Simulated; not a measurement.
Values are calculated unless marked as measured or tabulated.
Task: Coherent X-ray form factor from a spherical all-electron density. Level of theory: scalar-relativistic Kohn-Sham, LB94 model potential, spin-polarised, spherical densities, finite nucleus; Fermi nuclear charge, rms radius of each element as measured or else 0.836 A^(1/3) + 0.57 fm (a radial shooting solver on a logarithmic mesh with Libxc functionals).

sin(theta)/lambda (1/angstrom),f0 (electrons)
0.05,87.508
0.1,83.842
0.15,79.429
0.2,75.066
0.25,70.946
0.3,67.093
0.4,60.217
0.5,54.333
0.6,49.209
0.8,40.794
1,34.391
1.25,28.233
1.5,23.403
2,17.085

The species is in the configuration that NIST lists as its ground one. Which atom or ion scatters so?

Result: The thorium ion Th+, [Rn] 6d1 7s2. Extrapolating in s^2 from the first two rows gives f0(0) = 88.7, near the electron count 89; among species with that count, the fall with angle is slower the higher Z, and the table is that of Z = 90; from so few rows the species is fixed only to a neighbour or two.

Run time: the run behind this took 4.6 s of wall time on one thread (processor not recorded).
